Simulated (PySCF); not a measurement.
Species: Hf(boratabenzene)Cl3, C₅H₆BCl₃Hf (singlet state).
Bonds: Hf1–B2, Hf1–C3, Hf1–C4, Hf1–C5, Hf1–C6, Hf1–C7, Hf1–Cl14, Hf1–Cl15, Hf1–Cl16, B2–C3, B2–C7, C3–C4, C4–C5, C5–C6, C6–C7. Hydrogens: H8 on B2; H9 on C3; H10 on C4; H11 on C5; H12 on C6; H13 on C7.

Method: PBE0-D3(BJ)/def2-SVP geometry optimisation, gas phase, def2 core potentials past Kr in PySCF 2.14.0; density fitting, grid level 1; the optimiser is geomeTRIC in internal coordinates, started from a GFN2-xTB structure with every atom displaced at random (about 0.03 Å).

Step 0: E = -44804.0072 eV
```
atom  x, y, z in Å  |  force x, y, z in eV/Å
Hf1     0.0852   -0.2804   -1.3211   -2.134   2.931  -2.111
B2      0.0937   -1.5001    0.6629   -0.184   0.558   1.901
C3      1.2615   -0.5622    0.6282    4.465   0.537   2.095
C4      1.2594    0.8476    0.7016   -8.075  -2.798  -0.065
C5     -0.1185    1.4145    0.7292    2.759   1.044   0.509
C6     -1.2893    0.6691    0.7244    1.978  -2.129   0.241
C7     -1.2003   -0.7511    0.6481   -3.726  -0.189   0.822
H8      0.2439   -2.6405    0.7168    0.042  -1.409  -0.213
H9      2.3417   -0.8980    0.7817   -1.341  -0.308  -0.607
H10     2.0216    1.4768    0.8465    3.571   2.423   0.300
H11    -0.2190    2.4962    0.9276    0.132  -0.249  -0.537
H12    -2.2138    1.1643    0.8725   -1.165   0.568  -0.143
H13    -2.2710   -1.2286    0.6849    2.140   0.434  -0.201
Cl14    1.9134    0.0225   -2.5289    2.819   0.197  -1.186
Cl15   -1.0193    1.5212   -2.3846   -0.243   0.424   0.200
Cl16   -0.9234   -1.7853   -2.6234   -1.035  -2.034  -1.005
```

Step 1: E = -44805.5966 eV
```
atom  x, y, z in Å  |  force x, y, z in eV/Å
Hf1     0.0605   -0.2493   -1.3958   -0.505   1.225  -2.676
B2      0.0911   -1.5042    0.7459    0.523  -0.179   0.818
C3      1.3139   -0.5827    0.6933   -0.104   0.203   0.506
C4      1.1510    0.8159    0.7256   -0.212   0.605   0.699
C5     -0.1095    1.4606    0.7437    0.483  -1.131   0.068
C6     -1.2555    0.6509    0.7396   -0.472  -0.250   0.440
C7     -1.2309   -0.7623    0.6894    0.076   0.630   0.182
H8      0.2305   -2.6969    0.7867   -0.156  -0.115  -0.163
H9      2.3496   -0.9324    0.7928   -0.155  -0.100  -0.299
H10     1.9917    1.4954    0.8674    0.418  -0.141  -0.327
H11    -0.1908    2.5413    0.8894    0.048  -0.087  -0.366
H12    -2.2135    1.1596    0.8705   -0.141   0.005  -0.312
H13    -2.2147   -1.2327    0.7143   -0.012  -0.236  -0.119
Cl14    2.0607    0.0645   -2.6465   -0.210  -0.166   0.597
Cl15   -1.0710    1.6140   -2.3863    0.187  -0.309   0.353
Cl16   -0.9974   -1.8756   -2.7635    0.229   0.045   0.599
```

Problem. Estimate the geometry and energy of step 2. (The exact step hangs on the optimiser's Hessian estimate; all steps are aligned on step 1, rigid shifts and turns removed.)

Solution. E = -44805.8446 eV, largest force 1.627 eV/Å
```
atom  x, y, z in Å  |  force x, y, z in eV/Å
Hf1     0.0446   -0.2139   -1.4188   -0.178   0.792  -1.410
B2      0.0973   -1.4984    0.7829    0.366  -0.057   0.360
C3      1.3167   -0.5720    0.7212   -0.255  -0.209   0.285
C4      1.1679    0.8231    0.7395    0.278   0.025   0.344
C5     -0.1004    1.4096    0.7144   -0.264   0.253   0.354
C6     -1.2826    0.6416    0.7440    0.107  -0.352   0.169
C7     -1.2373   -0.7610    0.7067    0.206   0.189   0.191
H8      0.2253   -2.7024    0.7944   -0.130   0.105  -0.093
H9      2.3393   -0.9379    0.7765    0.203  -0.189  -0.165
H10     2.0407    1.4947    0.8319   -0.233  -0.272  -0.277
H11    -0.1778    2.4905    0.8065   -0.034   0.175  -0.299
H12    -2.2503    1.1550    0.8319    0.197   0.019  -0.259
H13    -2.2034   -1.2556    0.7141   -0.218  -0.306  -0.079
Cl14    2.0775    0.1015   -2.5959   -0.181  -0.153   0.402
Cl15   -1.0734    1.6470   -2.3403   -0.023   0.008   0.020
Cl16   -1.0182   -1.8557   -2.7427    0.159  -0.027   0.457
```

The energy changes by -0.2479 eV. The first-order estimate −F·Δx gives -0.3847 eV and the mean of the old and new forces, exact on a quadratic surface, -0.2482 eV. The step makes an angle of 59° with the force vector and moves no atom by more than 0.098 Å.

What follows is the cost of the whole optimisation. Time: 13 min wall; peak memory 1.0 GiB. Hardware: an Arm Neoverse N1 with one thread (shared host).
